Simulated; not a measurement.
Relaxation path of OsF6 (intended: SMILES [F][Os]([F])([F])([F])([F])[F]) (positions of Os1 and F4 exchanged). Level of theory: PBE-D3(BJ)/def2-TZVP with def2 ECPs, unrestricted.

SMILES: [F][Os]([F])([F])([F])([F])[F]
```xyz
7

Os    -1.1442     0.8032    -1.1714
F      1.1042    -0.4419    -1.3779
F     -1.1039     0.4383     1.3829
F     -0.0015     0.0030    -0.0005
F     -0.8882    -1.5740    -0.2121
F      0.8953     1.5744     0.2096
F      1.1381    -0.8030     1.1694
```
Charge 0, spin multiplicity 3.

Energy above the end point at the optimiser's evaluations (trial steps that it rejected included):

| evaluation | kcal/mol |
|---|---|
| 1 | 393.15 |
| 2 | 338.96 |
| 3 | 293.51 |
| 4 | 217.22 |
| 5 | 140.23 |
| 6 | 78.27 |
| 7 | 29.87 |
| 8 | 14.76 |
| 9 | 7.83 |
| 10 | 5.83 |
| 11 | 4.97 |
| 12 | 4.26 |
| 13 | 3.42 |
| 14 | 2.82 |
| 15 | 2.52 |
| 16 | 2.19 |
| 17 | 1.57 |
| 18 | 1.13 |
| 19 | 0.27 |
| 20 | 0.14 |
| 21 | 0.02 |
| 22 | 0.00 |
| 23 | 0.00 |
| 24 | 0.01 |
| 25 | 0.00 |
| 26 | 0.00 |

Distances along the way (Å):

```
evaluation  F4–F7  Os1–F7
----------  -----  ------
1            1.82    3.64
6            1.92    3.62
11           2.37    4.02
16           2.14    3.40
21           2.08    3.43
26           2.07    3.42
```

Outcome: it ends as a complex of F5Os + F (closest contact F4···F7 2.1 Å); minimum of the loosely bound pieces (Cs). <S²> is 2.71 against 2.00 for a pure state, so the energy is that of a mixture of spin states. Spin–orbit coupling is left out, which matters for heavy atoms. The multiplicity was held at 3; other spin states were not compared, and one may lie lower. Which piece holds the spin is not read from the run. Distances between the pieces and their soft modes are only loosely converged. Another start of this set ends 82.9 kcal/mol lower at this level (the intended structure, SMILES [F][Os]([F])([F])([F])([F])[F]; D3d).
